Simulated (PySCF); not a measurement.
Gas-phase reaction: BH + B(CH₃)₃ + 3 CH₃COOH → 2 B(OCH₃)₃ + C₃H₄ (cyclic)

Method: PySCF energies plus ideal-gas RRHO corrections (1 bar). † marks an energy on the PBE0/def2-TZVP geometry and frequencies; other levels use their own. CCSD(T) freezes the core. 6-31G* has spherical d functions here. All species are closed-shell singlets. B3LYP is the form with VWN-RPA correlation. Methyl groups turn as free rotors in B(CH₃)₃. CCSD(T) isn't extrapolated to the basis-set limit. The harmonic model lacks anharmonicity and excited electronic states, which grow with temperature; levels with a mode under 35 cm⁻¹ are left out. Internal rotation in CH₃COOH, B(OCH₃)₃ is treated as a harmonic vibration of one conformer, which makes the entropy rough.

ΔH° and ΔS° at 298 K: B3LYP/6-31G* -614 kJ, -296 J/K; B3LYP/def2-TZVP† -540 kJ, -314 J/K; BLYP/def2-TZVP† -500 kJ, -314 J/K; CCSD(T)/def2-SVP† -566 kJ, -314 J/K.

**Question.** With the heat capacities included, give log10 K (1 bar) at 500, 600, 1000, 1200, 2000 K from B3LYP/6-31G*, B3LYP/def2-TZVP†, BLYP/def2-TZVP†, CCSD(T)/def2-SVP†.

**Answer.** 
| T (K) | B3LYP/6-31G* | B3LYP/def2-TZVP† | BLYP/def2-TZVP† | CCSD(T)/def2-SVP† |
|---|---|---|---|---|
| 500 | 48.6 | 40.0 | 35.8 | 42.7 |
| 600 | 37.9 | 30.6 | 27.1 | 32.8 |
| 1000 | 16.7 | 11.8 | 9.7 | 13.2 |
| 1200 | 11.4 | 7.2 | 5.5 | 8.3 |
| 2000 | 1.1 | -1.8 | -2.8 | -1.1 |
